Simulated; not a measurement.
All-electron atom: the carbon ion C4+ in [He].

All-electron calculation, scalar-relativistic Kohn-Sham, LDA (Slater exchange, Perdew-Wang correlation), spin-polarised, spherical densities, finite nucleus; Fermi nuclear charge, rms radius 2.4702 fm. Program: a radial shooting solver on a logarithmic mesh with Libxc functionals.

Energy parts (hartree):
| part | energy |
|---|---|
| total | -32.05312 |
| kinetic | 31.96149 |
| electron-nucleus | -67.83228 |
| Hartree | 6.99478 |
| exchange-correlation | -3.17711 |

Orbitals (lengths in bohr, moments of r in powers of bohr; r(max) is where P^2 peaks):
orbital,occ.,eigenvalue (hartree),r(max)
1s,2,-13.03871,0.1744

The highest occupied level is 1s at -354.80 eV. The density falls to 0.001 e/bohr^3 at r = 1.06 bohr. The electron density at the nucleus is 123.5 e/bohr^3 (large components only).

Run time: the calculation behind this took 0.04 s on one thread (processor not recorded).
